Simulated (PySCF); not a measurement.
C6H7BF2.
Cartesian coordinates in Å at the PBE0-D3(BJ)/def2-SVP level; atoms count from 1:
```xyz
16
C6H7BF2 angstrom
C      1.7740    1.3209    1.1648
C      0.5360    0.8410    0.9731
C      0.1789   -0.0091   -0.1382
C     -0.9918   -0.5894   -0.5339
B     -2.4072   -0.5388    0.0556
F     -2.6664    0.1307    1.1707
F     -3.4298   -1.1502   -0.5178
C     -0.3505   -1.2377   -1.7454
C      0.9780   -0.5697   -1.2888
H      2.5875    1.0844    0.4722
H      2.0130    1.9634    2.0154
H     -0.2684    1.0867    1.6739
H     -0.3418   -2.3398   -1.7428
H     -0.7325   -0.9005   -2.7226
H      1.3893    0.1817   -1.9823
H      1.7865   -1.2638   -1.0078
```

Linear response at CAM-B3LYP/def2-SVPD (PySCF, frozen core in the response, non-relativistic).

Static isotropic polarisability: 89.47 au (13.26 Å³), principal values 56.8, 83.0, 128.6 au.

(1) What is the polarisability at 1064 nm and at the sodium D line?

(2) What is the isotropic C6 coefficient between two such molecules, C6 = (3/π)∫α(iω)² dω?

(3) Which effective excitation energy ω̄ makes London's formula C6 = (3/4)α²ω̄ exact here?

(4) What three-body coefficient follows from the one-pole estimate C9 = (3/4)·α·C6?

(5) How anisotropic is the static polarisability, by Δα² = ½[(α1 − α2)² + (α2 − α3)² + (α3 − α1)²]?

(6) The lowest 6 singlets have (eV, f): 4.94, 0.567; 5.84, 0.000; 6.41, 0.001; 6.62, 0.002; 6.80, 0.000; 7.11, 0.159. What share of the static polarisability do they carry in the sum over states α = Σ f/ω²?

(7) What molar refraction at the D line follows from R = (4π/3)·N_A·α′, with α′ the polarisability volume?

(8) How many electrons N does the Slater–Kirkwood formula C6 = (3/4)·√N·α^(3/2) need to give this C6?

## Answers

(1) 90.99 au at 1064 nm (+1.7 %), 94.96 au at 589.3 nm (+6.1 %). The rise at 589.3 nm is 3.63 times that at 1064 nm; a pure ω² law gives 3.26. The lowest singlet lies at 251 nm, shorter than both wavelengths.

(2) 2952 au (Eh·bohr⁶) by a ten-point quadrature over imaginary frequencies, which is 1760 eV·Å⁶ or 170 J·nm⁶/mol.

(3) ω̄ = 4·C6/(3α²) = 0.492 Eh = 13.4 eV. A one-pole form α(ω) = α/(1 − ω²/ω̄²) fitted to the 1064 nm value gives 9.0 eV.

(4) 198000 au. This is an estimate from the two numbers above, not a computed integral.

(5) Δα = 63.0 au, or 0.70 of the isotropic value.

(6) 19.59 au, 21.9 % of α; the largest term, 17.20 au, is that of the state at 4.94 eV. Their oscillator strengths add up to 0.73. Higher states carry the rest.

(7) α′ = 14.07 Å³ gives R = 35.50 cm³/mol, for isolated, non-vibrating species.

(8) N = (4·C6/3)²/α³ = 21.6; the species has 66 electrons in all.

One conformer stands for the species.

Timing: the TDDFT CAM-B3LYP/def2-SVPD run behind this (16 atoms in its input) took 86 s on one thread (processor not recorded).
